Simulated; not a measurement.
Ts, configuration [Rn] 5f14 6d10 7s1 7p6 (a chosen configuration; the ground configuration is not known).

Calculated with a radial shooting solver on a logarithmic mesh with Libxc functionals: Dirac Kohn-Sham, PBEsol, spin-unpolarised, spherical densities, finite nucleus; Fermi nuclear charge, rms radius 6.13 fm (estimated from 0.836 A^(1/3) + 0.57 fm).

Energy parts (eV):
part                       energy
total                 -1456186.83
kinetic                2197525.71
electron-nucleus      -4142128.36
Hartree                 509060.99
exchange-correlation    -20645.16

Orbitals (lengths in bohr, moments of r in powers of bohr; r(max) is where P^2 peaks):
orbital  occ.  eigenvalue (eV)    r(max)   <1/r>       <r>      <r^2>
1s1/2       2        -216136.3  0.004637   209.4  0.008993  0.0001198
2s1/2       2        -44928.84   0.03165   57.19   0.03681   0.001684
2p1/2       2        -44024.31   0.01978   58.84   0.02801   0.001051
2p3/2       4        -30005.66   0.03280   30.32   0.04238   0.002198
3s1/2       2        -12175.59   0.09201   19.71   0.09842    0.01128
3p1/2       2        -11683.17   0.08295   20.00   0.09030   0.009710
3p3/2       4        -8266.857    0.1080   12.43    0.1159    0.01569
3d3/2       4        -7446.193   0.08127   12.33   0.09852    0.01142
3d5/2       6        -6898.539   0.08721   11.32    0.1053    0.01291
4s1/2       2        -3566.792    0.2043   8.307    0.2114    0.05072
4p1/2       2        -3313.963    0.1979   8.304    0.2060    0.04866
4p3/2       4        -2325.901    0.2433   5.744    0.2522    0.07239
4d3/2       4        -1922.517    0.2292   5.578    0.2431    0.06812
4d5/2       6        -1771.522    0.2405   5.217    0.2549    0.07467
4f5/2       6        -1244.020    0.1952   5.010    0.2337    0.06291
4f7/2       8        -1198.943    0.1999   4.877    0.2392    0.06574
5s1/2       2        -976.6185    0.4047   3.843    0.4150     0.1930
5p1/2       2        -859.0384    0.4061   3.764    0.4190     0.1976
5p3/2       4        -566.3452    0.4897   2.774    0.5072     0.2888
5d3/2       4        -392.5487    0.5022   2.578    0.5307     0.3190
5d5/2       6        -352.6000    0.5247   2.428    0.5556     0.3493
5f5/2       6        -144.4927    0.5516   2.092    0.6200     0.4437
5f7/2       8        -135.3395    0.5632   2.037    0.6344     0.4645
6s1/2       2        -205.1227    0.7867   1.751    0.8249     0.7572
6p1/2       2        -159.4792    0.8166   1.650    0.8670     0.8393
6p3/2       4         -90.9643     1.002   1.231     1.080      1.301
6d3/2       4         -35.9057     1.147   1.004     1.302      1.922
6d5/2       6         -29.5743     1.211  0.9355     1.387      2.184
7s1/2       1         -25.2683     1.678  0.7054     1.869      3.907
7p1/2       2         -13.6216     1.876  0.6009     2.171      5.330
7p3/2       4          -5.4136     2.526  0.4147     3.038      10.55

The highest occupied level is 7p3/2 at -5.414 eV. Summed over all electrons, <r^2> = 100.0 bohr^2, which gives a Langevin (diamagnetic) susceptibility term of -79.2 x 10^-6 cm^3/mol.

Run time: the calculation behind this took 0.3 s of wall time on one thread (processor not recorded).
